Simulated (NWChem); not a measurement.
System: BH₅S; SMILES of its parts B.S

```xyz
7

B     -0.0002    -1.4593     0.0077
H      1.0143    -1.6735     0.6209
H     -1.0188    -1.6731     0.6143
H      0.0035    -1.7377    -1.1607
S      0.0000     0.6126     0.0598
H      0.9840     0.9580    -0.7993
H     -0.9783     0.9583    -0.8057
```
Atoms are numbered in this order, from 1.

Computed with NWChem. Pople sets run with spherical d functions. Geometry: optimised at B3LYP/6-31G* (spherical d). Vzz is the largest principal value of the second derivative of the potential at the nucleus (NWChem prints the opposite sign); η is the asymmetry. Non-relativistic.

Problem. What does the run give for Hartree-Fock/6-31G*? Quantities: Vzz B1 (a.u.); η B1; Vzz S5 (a.u.); η S5.

Solution. 
```json
{
  "Vzz B1 (a.u.)": "0.378",
  "η B1": "0.04",
  "Vzz S5 (a.u.)": "-2.178",
  "η S5": "0.67"
}
```
